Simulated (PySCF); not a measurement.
Compounds:
1. `c1(C=C)pcn(CC#C)c1C`, C9H10NP
2. SMILES [SiH3]O[C@@]12C=C[C@H]3[C@@H]1[C@H]32, C6H8OSi
3. `InChI=1S/C7H4FNO/c8-5-1-2-6-7(3-5)10-4-9-6/h1-4H`
4. `c1(F)c(C#C)cc[n+]([O-])c1`, C7H4FNO
5. `InChI=1S/C3H8FPSi/c1-6(5)2-3(6)4/h3H,2,5H2,1H3/t3-,6+/m0/s1`
6. `c1ccc2c(c1)nnn2C1CC1`, C9H9N3

- GIAO PBE0/pcSseg-1 shieldings
- GFN2-xTB geometry
- program: PySCF 2.14.0 with density-fitted response routines
- in vacuum, a single conformation, no relativistic terms, rapidly exchanging positions averaged

Shifts are taken against calculated references (same method and geometry level): $^{1}$H (31.72 ppm), $^{13}$C (186.93 ppm) vs TMS. Shifts are as computed. Against solution values, carbons near 30 ppm lie about +3 ppm off and those near 130 ppm about +5 ppm. Of 1211 compounds with measured shifts, 218 miss one by over three times the rms of a fit or turn the order of signals round; such compounds aren't used in these exercises.

**Question.** Which show a $^{1}$H signal between 6.5 and 9 ppm from a carbon-bound hydrogen?

**Answer.** 1 (7.85, 7.33: hydrogen on an aromatic CH next to a ring nitrogen, hydrogen on an alkene CH); 3 (8.21, 7.90, 7.59, 7.54: hydrogen on an aromatic CH, hydrogen on an aromatic CH between two ring heteroatoms); 4 (8.25, 8.05, 7.48: hydrogen on an aromatic CH next to a ring nitrogen, hydrogen on an aromatic CH); 6 (8.45, 7.78, 7.77, 7.67: hydrogen on an aromatic CH).

**Question.** Which show a $^{1}$H signal between 4.5 and 6.5 ppm from a carbon-bound hydrogen?

**Answer.** 1 (5.55, 5.20, 4.77: hydrogen on a terminal =CH2 carbon, hydrogen on a propargylic sp3 CH2 bonded to N); 2 (6.17, 6.12: hydrogen on an alkene CH); 5 (5.24: hydrogen on a three-membered-ring carbon).

**Question.** Which give exactly 8 $^{13}$C signals?

**Answer.** 6 (δ 151.2, 141.1, 130.7, 127.6, 127.0, 111.8, 30.6, 11.7).

Cost: 6 timed runs behind this (PBE0/pcSseg-1 NMR shielding; inputs of 14 to 21 atoms) took 16 s to 2.8 min of wall time each (median 49 s), on one thread of various Arm Neoverse processors (where recorded). Some hosts were shared, so the times are rough.
